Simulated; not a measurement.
Polarisabilities and homonuclear dispersion coefficients (atomic units). Calculated with a radial shooting solver on a logarithmic mesh with Libxc functionals: non-relativistic Kohn-Sham, LDA (Slater exchange, Perdew-Wang correlation), spin-polarised, spherical densities, point nucleus. Response by self-consistent Sternheimer equations with the Hartree and adiabatic LDA kernel. "Uncoupled" leaves out the induced potential. Quadrupole and octupole values are given only where no p, d or f shell is open. The Sternheimer factor gamma scales a distant field gradient at the nucleus by 1 - gamma.

Zn: configuration [Ar] 3d10 4s2; alpha1 (bohr^3) 38.53; alpha1, uncoupled 68.39; alpha2 (bohr^5) 325.5; alpha3 (bohr^7) 5079; C6 278.8; C8 13210; Sternheimer gamma -9.89; recommended alpha1 38.67 +/- 0.3
Ga+: configuration [Ar] 3d10 4s2; alpha1 (bohr^3) 17.69; alpha1, uncoupled 31.55; alpha2 (bohr^5) 80.03; alpha3 (bohr^7) 667.9; C6 89.40; C8 2407; Sternheimer gamma -7.09
Ge2+: configuration [Ar] 3d10 4s2; alpha1 (bohr^3) 10.44; alpha1, uncoupled 18.36; alpha2 (bohr^5) 31.38; alpha3 (bohr^7) 174.6; C6 40.52; C8 751.1; Sternheimer gamma -5.95
As3+: configuration [Ar] 3d10 4s2; alpha1 (bohr^3) 6.935; alpha1, uncoupled 11.99; alpha2 (bohr^5) 15.29; alpha3 (bohr^7) 62.52; C6 21.71; C8 302.9; Sternheimer gamma -5.25
Se4+: configuration [Ar] 3d10 4s2; alpha1 (bohr^3) 4.938; alpha1, uncoupled 8.417; alpha2 (bohr^5) 8.466; alpha3 (bohr^7) 26.90; C6 12.88; C8 142.3; Sternheimer gamma -4.73
Br5+: configuration [Ar] 3d10 4s2; alpha1 (bohr^3) 3.685; alpha1, uncoupled 6.202; alpha2 (bohr^5) 5.103; alpha3 (bohr^7) 13.08; C6 8.182; C8 74.17; Sternheimer gamma -4.31
Kr6+: configuration [Ar] 3d10 4s2; alpha1 (bohr^3) 2.845; alpha1, uncoupled 4.736; alpha2 (bohr^5) 3.270; alpha3 (bohr^7) 6.935; C6 5.468; C8 41.64; Sternheimer gamma -3.96
Rb7+: configuration [Ar] 3d10 4s2; alpha1 (bohr^3) 2.255; alpha1, uncoupled 3.717; alpha2 (bohr^5) 2.194; alpha3 (bohr^7) 3.928; C6 3.799; C8 24.75; Sternheimer gamma -3.66
Sr8+: configuration [Ar] 3d10 4s2; alpha1 (bohr^3) 1.825; alpha1, uncoupled 2.982; alpha2 (bohr^5) 1.527; alpha3 (bohr^7) 2.344; C6 2.723; C8 15.39; Sternheimer gamma -3.40

Recommended values: Schwerdtfeger and Nagle, table of static dipole polarisabilities (2023 update), measured or computed.

Beside tabulated values, note that relativity, absent from the non-relativistic runs, is large for the heavy elements.

Cost: 9 timed runs behind this took 0.52 to 3.2 s of wall time each (median 0.55 s), on one thread (processor not recorded).
